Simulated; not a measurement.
Rn2+, 84 electrons, occupied as [Hg] 6p4.

Method: scalar-relativistic Kohn-Sham, SCAN, spin-unpolarised, spherical densities, finite nucleus; meta-GGA in the generalised Kohn-Sham scheme; Fermi nuclear charge, rms radius 5.6915 fm; computed with a radial shooting solver on a logarithmic mesh with Libxc functionals.

Energy parts (hartree):
total: -23549.8123
kinetic: 26987.1339
electron-nucleus: -59006.8075
Hartree: 8890.3006
exchange-correlation: -420.4394

Orbitals (lengths in bohr, moments of r in powers of bohr; r(90%) holds 90 % of the orbital's charge):
orbital  occ.  eigenvalue (hartree)       <r^4>  r(90%)      <r^2>
1s          2             -3626.606   2.786e-07  0.0277  0.0003153
2s          2             -662.2225  0.00003933  0.0985   0.004749
2p          6             -561.6725  0.00003378  0.0947   0.004118
3s          2             -163.5056    0.001396   0.239    0.03043
3p          6             -134.9327    0.001598   0.248    0.03194
3d         10             -107.4464    0.001233   0.233    0.02655
4s          2             -39.81572     0.02945   0.510     0.1433
4p          6             -30.42070     0.03993   0.551     0.1650
4d         10             -20.04393     0.05223   0.591     0.1831
4f         14              -8.77866     0.07205   0.639     0.1963
5s          2              -8.26342      0.6240    1.09     0.6634
5p          6              -5.52711       1.053    1.24     0.8511
5d         10              -2.46232       2.746    1.58      1.315
6s          2              -1.50839       19.98    2.61      3.704
6p          4              -0.92842       46.76    3.23      5.617

The highest occupied level is 6p at -25.264 eV. For comparison, the ionisation energy in NIST's Atomic Spectra Database is 29 eV (semi-empirical). In exact Kohn-Sham theory the highest level is minus the ionisation energy, but local and semilocal functionals leave it too shallow, through self-interaction and a potential that decays too fast; potentials with the right tail come closer. Summed over all electrons, <r^2> = 55.87 bohr^2, which gives a Langevin (diamagnetic) susceptibility term of -44.2 x 10^-6 cm^3/mol. The electron density at the nucleus is 4.092e+06 e/bohr^3 (large components only).

Beside tabulated values, note that spin-unpolarised runs miss the spin-polarisation part of the exchange energy of open shells, and scalar-relativistic runs lack spin-orbit coupling.

The calculation behind this needed 0.21 s of wall time on one thread (processor not recorded).
